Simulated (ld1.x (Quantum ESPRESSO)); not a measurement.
Pseudopotential generation for Fr (Z = 87): TM, PBE, scalar-relativistic.

The input file (ld1.x (Quantum ESPRESSO) 7.5):

```
&input
   title='Fr', zed=87., rel=1, dft='PBE', iswitch=3,
   config='[Rn] 6d0.5 7s0.5 7p0',
   nld=3, rlderiv=4.55, eminld=-4.0, emaxld=5.0, deld=0.02
 /
 &inputp
   pseudotype=2, tm=.true., lloc=-2, rcloc=3.10,
   nlcc=.true., new_core_ps=.true., rcore=1.05,
   file_pseudopw='Fr.UPF', file_wfcaegen='ae.wfc', file_wfcncgen='nc.wfc', file_beta='beta', file_chi='chi'
 /
3
6S  1  0   2.00   0.00  1.80  1.80  0.0
6P  2  1   6.00   0.00  3.50  3.50  0.0
6D  3  2   0.50   0.00  4.20  4.20  0.0
 &test
   configts(1)='6s2 6p6 6d0.5 7s0.5 7p0'
 /
```

Command:

```bash
ld1.x < Fr.in > Fr.out
```

The program printed (shortened: banner, matrices, multipoles, cross overlaps and the repeated all-electron block are left out):

```
Program LD1 v.7.5
     --------------------------- All-electron run ----------------------------

     Fr
     scalar relativistic calculation

     atomic number is 87.00
     dft =PBE   lsd =0 sic =0 latt =0  beta=0.20 tr2=1.0E-14
     Exchange-correlation= PBE
                           (   1   4   3   4   0   0   0)
     mesh =1287 r(mesh) = 100.39294 a.u. xmin = -7.00 dx = 0.01250
     1 Ry =  13.60569312 eV, c = 137.03599908

     n l     nl                  e(Ry)          e(Ha)          e(eV)
     1 0     1S 1( 2.00)     -7454.2825     -3727.1413   -101420.6805
     2 0     2S 1( 2.00)     -1363.6711      -681.8355    -18553.6902
     2 1     2P 1( 6.00)     -1152.1488      -576.0744    -15675.7829
     3 0     3S 1( 2.00)      -336.3966      -168.1983     -4576.9092
     3 1     3P 1( 6.00)      -276.8123      -138.4061     -3766.2229
     4 0     4S 1( 2.00)       -81.4094       -40.7047     -1107.6306
     4 1     4P 1( 6.00)       -61.9167       -30.9583      -842.4192
     3 2     3D 1(10.00)      -220.7978      -110.3989     -3004.1078
     5 0     5S 1( 2.00)       -16.3270        -8.1635      -222.1403
     5 1     5P 1( 6.00)       -10.5763        -5.2881      -143.8978
     4 2     4D 1(10.00)       -40.8453       -20.4226      -555.7279
     6 0     6S 1( 2.00)        -2.1162        -1.0581       -28.7922
     5 2     5D 1(10.00)        -4.2607        -2.1303       -57.9696
     4 3     4F 1(14.00)       -17.9727        -8.9864      -244.5314
     6 1     6P 1( 6.00)        -0.9219        -0.4609       -12.5430
     6 2     6D 1( 0.50)        -0.0322        -0.0161        -0.4378
     7 0     7S 1( 0.50)        -0.1740        -0.0870        -2.3675
     7 1     7P 1( 0.00)        -0.0590        -0.0295        -0.8029

     final scf error:  7.1E-15 reached in  27 iterations

     Etot =  -48517.137554 Ry,  -24258.568777 Ha, -660109.284764 eV

     Ekin =   55907.672368 Ry,   27953.836184 Ha,  760662.633462 eV
     Encl = -121917.333403 Ry,  -60958.666702 Ha,-1658769.824660 eV
     Eh   =   18348.256799 Ry,    9174.128399 Ha,  249640.751345 eV
     Exc  =    -855.733317 Ry,    -427.866659 Ha,  -11642.844912 eV

     normalization and overlap integrals

     s(1S/1S) =  1.000000  <r> =   0.0148  <r2> =    0.0003  r(max) =   0.0090
     s(2S/2S) =  1.000000  <r> =   0.0622  <r2> =    0.0046  r(max) =   0.0528
     s(2P/2P) =  1.000000  <r> =   0.0572  <r2> =    0.0040  r(max) =   0.0443
     s(3S/3S) =  1.000000  <r> =   0.1604  <r2> =    0.0295  r(max) =   0.1491
     s(3P/3P) =  1.000000  <r> =   0.1635  <r2> =    0.0310  r(max) =   0.1491
     s(4S/4S) =  1.000000  <r> =   0.3501  <r2> =    0.1382  r(max) =   0.3317
     s(4P/4P) =  1.000000  <r> =   0.3751  <r2> =    0.1597  r(max) =   0.3531
     s(3D/3D) =  1.000000  <r> =   0.1484  <r2> =    0.0258  r(max) =   0.1220
     s(5S/5S) =  1.000000  <r> =   0.7497  <r2> =    0.6283  r(max) =   0.7023
     s(5P/5P) =  1.000000  <r> =   0.8475  <r2> =    0.8069  r(max) =   0.7859
     s(4D/4D) =  1.000000  <r> =   0.3914  <r2> =    0.1764  r(max) =   0.3576
     s(6S/6S) =  1.000000  <r> =   1.7622  <r2> =    3.4830  r(max) =   1.5826
     s(5D/5D) =  1.000000  <r> =   1.0341  <r2> =    1.2211  r(max) =   0.9018
     s(4F/4F) =  1.000000  <r> =   0.3972  <r2> =    0.1863  r(max) =   0.3156
     s(6P/6P) =  1.000000  <r> =   2.2571  <r2> =    5.7852  r(max) =   1.9330
     s(6D/6D) =  1.000000  <r> =   7.3483  <r2> =   70.0273  r(max) =   4.3562
     s(7S/7S) =  1.000000  <r> =   5.4909  <r2> =   34.5066  r(max) =   4.5226
     s(7P/7P) =  1.000000  <r> =   8.7560  <r2> =   88.2776  r(max) =   7.1821

     ------------------------ End of All-electron run ------------------------

     --------------------- Generating NC pseudopotential ---------------------

      Generating local potential from pseudized AE potential:
      Matching radius rcloc =   3.1000
      Enforcing V''(0)=0 (lloc=-2)

      Local pseudo, rcloc= 3.108 Estimated cut-off energy=     3.37 Ry

      Computing core charge for nlcc:

       r > 1.06 : true rho core
      Core charge pseudized with two Bessel functions
      Integrated core pseudo-charge :  29.65

      Wfc   6S  rcut= 1.793  Using Troullier-Martins method

      Wfc   6P  rcut= 3.522  Using Troullier-Martins method

      Wfc   6D  rcut= 4.196  Using Troullier-Martins method

     ------------------- End of pseudopotential generation -------------------

     Computing logarithmic derivative in   4.55107
     Computing logarithmic derivative in   4.55107
     Computing the partial wave expansion
     R is outside the sphere for l=    0 j= 0.00
     R is outside the sphere for l=    1 j= 0.00
     R is outside the sphere for l=    2 j= 0.00

     ---------------------- Testing the pseudopotential ----------------------

     Fr
     scalar relativistic calculation

     atomic number is 87.00   valence charge is  9.00
     dft =PBE   lsd =0 sic =0 latt =0  beta=0.20 tr2=1.0E-14
     mesh =1287 r(mesh) = 100.39294 xmin = -7.00 dx = 0.01250

     n l     nl             e AE (Ry)        e PS (Ry)    De AE-PS (Ry)
     1 0     6S   1( 2.00)       -2.11619       -2.11620        0.00001
     2 1     6P   1( 6.00)       -0.92190       -0.92190       -0.00000
     3 2     6D   1( 0.50)       -0.03218       -0.03218       -0.00000
     2 0     7S   1( 0.50)       -0.17401       -0.18275        0.00874  !
     3 1     7P   1( 0.00)       -0.05901       -0.05953        0.00052

     eps = 7.7E-15  iter = 16

     Etot =  -48517.137554 Ry,  -24258.568777 Ha, -660109.284764 eV
     Etotps =  -116.014136 Ry,     -58.007068 Ha,   -1578.452738 eV

     Ekin =       9.148972 Ry,       4.574486 Ha,     124.478105 eV
     Encl =     -65.968015 Ry,     -32.984007 Ha,    -897.540564 eV
     Ehrt =      30.580949 Ry,      15.290474 Ha,     416.075004 eV
     Ecxc =     -85.017158 Ry,     -42.508579 Ha,   -1156.717365 eV
     (Ecc =     -76.757415 Ry,     -38.378707 Ha,   -1044.337830 eV)
     Epseu=      -4.758884 Ry,      -2.379442 Ha,     -64.747918 eV

     ---------------------- End of pseudopotential test ----------------------
```

ld1.x takes every shell without a wave as core, so the model core holds the 7s electrons as well and exchange and correlation see them twice. This cancels in the reference configuration, but the file is broken for other ones, and its errors say nothing about a proper core correction.

Generation and configuration tests took about 1.7 s on one core of a shared server CPU.

Transferability test of the new file with ld1.x, input:

```
&input
   title='Fr', zed=87., rel=1, dft='PBE', iswitch=2,
   config='[Rn] 6d0.5 7s0.5 7p0'
 /
 &test
   file_pseudo='Fr.UPF', nconf=8,
   configts(1)='6s2 6p6 6d0.5 7s0.5 7p0',
   configts(2)='6s2 6p6 6d0 7s1 7p0',
   configts(3)='6s2 6p6 6d0 7s0 7p0',
   configts(4)='6s2 6p6 6d0 7s0.5 7p0',
   configts(5)='6s2 6p5 6d0 7s1 7p0',
   configts(6)='6s2 6p6 6d0 7s0 7p1',
   configts(7)='6s2 6p6 6d1 7s0 7p0',
   configts(8)='6s1 6p6 6d0 7s1 7p0'
 /
```

```bash
ld1.x < Fr.test.in > Fr.test.out
```

Pseudopotential blocks of its output, shortened (energy terms left out):

```
     ---------------------- Testing the pseudopotential ----------------------

     n l     nl             e AE (Ry)        e PS (Ry)    De AE-PS (Ry)
     1 0     6S   1( 2.00)       -2.11619       -2.11620        0.00001
     2 1     6P   1( 6.00)       -0.92190       -0.92190       -0.00000
     3 2     6D   1( 0.50)       -0.03218       -0.03218       -0.00000
     2 0     7S   1( 0.50)       -0.17401       -0.18275        0.00874  !
     3 1     7P   1( 0.00)       -0.05901       -0.05953        0.00052

     eps = 9.6E-15  iter = 15

     Etot =  -48517.137554 Ry,  -24258.568777 Ha, -660109.284763 eV
     Etotps =  -116.014136 Ry,     -58.007068 Ha,   -1578.452734 eV

     ---------------------- End of pseudopotential test ----------------------

          ---------------------- Testing the pseudopotential ----------------------

     n l     nl             e AE (Ry)        e PS (Ry)    De AE-PS (Ry)
     1 0     6S   1( 2.00)       -2.09143       -2.08469       -0.00674  !
     2 1     6P   1( 6.00)       -0.89723       -0.89158       -0.00566  !
     3 2     6D   1( 0.00)       -0.01618       -0.01467       -0.00151
     2 0     7S   1( 1.00)       -0.15944       -0.16481        0.00537  !
     3 1     7P   1( 0.00)       -0.04450       -0.04415       -0.00035

     eps = 9.3E-15  iter = 13

     Etot =  -48517.208602 Ry,  -24258.604301 Ha, -660110.251427 eV
     Etotps =  -116.089174 Ry,     -58.044587 Ha,   -1579.473679 eV
     dEtot_ae =      -0.071048 Ry
     dEtot_ps =      -0.075038 Ry,   Delta E=       0.003990 Ry

     ---------------------- End of pseudopotential test ----------------------

          ---------------------- Testing the pseudopotential ----------------------

     n l     nl             e AE (Ry)        e PS (Ry)    De AE-PS (Ry)
     1 0     6S   1( 2.00)       -2.47981       -2.48998        0.01018  !
     2 1     6P   1( 6.00)       -1.27992       -1.28931        0.00939  !
     3 2     6D   1( 0.00)       -0.29858       -0.31418        0.01560  !
     2 0     7S   1( 0.00)       -0.43689       -0.46956        0.03267  !
     3 1     7P   1( 0.00)       -0.24530       -0.28101        0.03571  !

     eps = 5.1E-15  iter = 12

     Etot =  -48516.911994 Ry,  -24258.455997 Ha, -660106.215868 eV
     Etotps =  -115.777861 Ry,     -57.888931 Ha,   -1575.238054 eV
     dEtot_ae =       0.225560 Ry
     dEtot_ps =       0.236275 Ry,   Delta E=      -0.010715 Ry

     ---------------------- End of pseudopotential test ----------------------

          ---------------------- Testing the pseudopotential ----------------------

     n l     nl             e AE (Ry)        e PS (Ry)    De AE-PS (Ry)
     1 0     6S   1( 2.00)       -2.27376       -2.27413        0.00036
     2 1     6P   1( 6.00)       -1.07753       -1.07833        0.00080
     3 2     6D   1( 0.00)       -0.14647       -0.14974        0.00326
     2 0     7S   1( 0.50)       -0.29443       -0.30843        0.01399  !
     3 1     7P   1( 0.00)       -0.14746       -0.15394        0.00648  !

     eps = 4.7E-15  iter = 12

     Etot =  -48517.095869 Ry,  -24258.547934 Ha, -660108.717608 eV
     Etotps =  -115.971597 Ry,     -57.985799 Ha,   -1577.873963 eV
     dEtot_ae =       0.041685 Ry
     dEtot_ps =       0.042539 Ry,   Delta E=      -0.000854 Ry

     ---------------------- End of pseudopotential test ----------------------

          ---------------------- Testing the pseudopotential ----------------------

     n l     nl             e AE (Ry)        e PS (Ry)    De AE-PS (Ry)
     1 0     6S   1( 2.00)       -2.75405       -2.73268       -0.02137  !
     2 1     6P   1( 5.00)       -1.51155       -1.49691       -0.01464  !
     3 2     6D   1( 0.00)       -0.43214       -0.42468       -0.00746  !
     2 0     7S   1( 1.00)       -0.54849       -0.56841        0.01991  !
     3 1     7P   1( 0.00)       -0.33523       -0.33693        0.00170

     eps = 5.4E-16  iter = 13

     Etot =  -48516.012322 Ry,  -24258.006161 Ha, -660093.975201 eV
     Etotps =  -114.901838 Ry,     -57.450919 Ha,   -1563.319147 eV
     dEtot_ae =       1.125232 Ry
     dEtot_ps =       1.112298 Ry,   Delta E=       0.012934 Ry

     ---------------------- End of pseudopotential test ----------------------

          ---------------------- Testing the pseudopotential ----------------------

     n l     nl             e AE (Ry)        e PS (Ry)    De AE-PS (Ry)
     1 0     6S   1( 2.00)       -2.20047       -2.20440        0.00392
     2 1     6P   1( 6.00)       -1.00254       -1.00571        0.00316
     3 2     6D   1( 0.00)       -0.07445       -0.07425       -0.00020
     2 0     7S   1( 0.00)       -0.21564       -0.22677        0.01113  !
     3 1     7P   1( 1.00)       -0.09354       -0.09199       -0.00155

     eps = 9.9E-15  iter = 12

     Etot =  -48517.090508 Ry,  -24258.545254 Ha, -660108.644679 eV
     Etotps =  -115.961595 Ry,     -57.980797 Ha,   -1577.737871 eV
     dEtot_ae =       0.047045 Ry
     dEtot_ps =       0.052541 Ry,   Delta E=      -0.005496 Ry

     ---------------------- End of pseudopotential test ----------------------

          ---------------------- Testing the pseudopotential ----------------------

     n l     nl             e AE (Ry)        e PS (Ry)    De AE-PS (Ry)
     1 0     6S   1( 2.00)       -2.13599       -2.13921        0.00322
     2 1     6P   1( 6.00)       -0.94169       -0.94376        0.00207
     3 2     6D   1( 1.00)       -0.04481       -0.04413       -0.00068
     2 0     7S   1( 0.00)       -0.18510       -0.19497        0.00987  !
     3 1     7P   1( 0.00)       -0.07113       -0.07031       -0.00082

     eps = 2.2E-15  iter = 12

     Etot =  -48517.067018 Ry,  -24258.533509 Ha, -660108.325081 eV
     Etotps =  -115.938747 Ry,     -57.969374 Ha,   -1577.427016 eV
     dEtot_ae =       0.070535 Ry
     dEtot_ps =       0.075389 Ry,   Delta E=      -0.004854 Ry

     ---------------------- End of pseudopotential test ----------------------

          ---------------------- Testing the pseudopotential ----------------------

     n l     nl             e AE (Ry)        e PS (Ry)    De AE-PS (Ry)
     1 0     6S   1( 1.00)       -2.82271       -2.78784       -0.03488  !
     2 1     6P   1( 6.00)       -1.56130       -1.53920       -0.02210  !
     3 2     6D   1( 0.00)       -0.44795       -0.43607       -0.01188  !
     2 0     7S   1( 1.00)       -0.55588       -0.57903        0.02315  !
     3 1     7P   1( 0.00)       -0.33784       -0.33833        0.00049

     eps = 9.2E-15  iter = 12

     Etot =  -48514.760527 Ry,  -24257.380264 Ha, -660076.943670 eV
     Etotps =  -113.659565 Ry,     -56.829783 Ha,   -1546.417164 eV
     dEtot_ae =       2.377027 Ry
     dEtot_ps =       2.354571 Ry,   Delta E=       0.022456 Ry

     ---------------------- End of pseudopotential test ----------------------
```
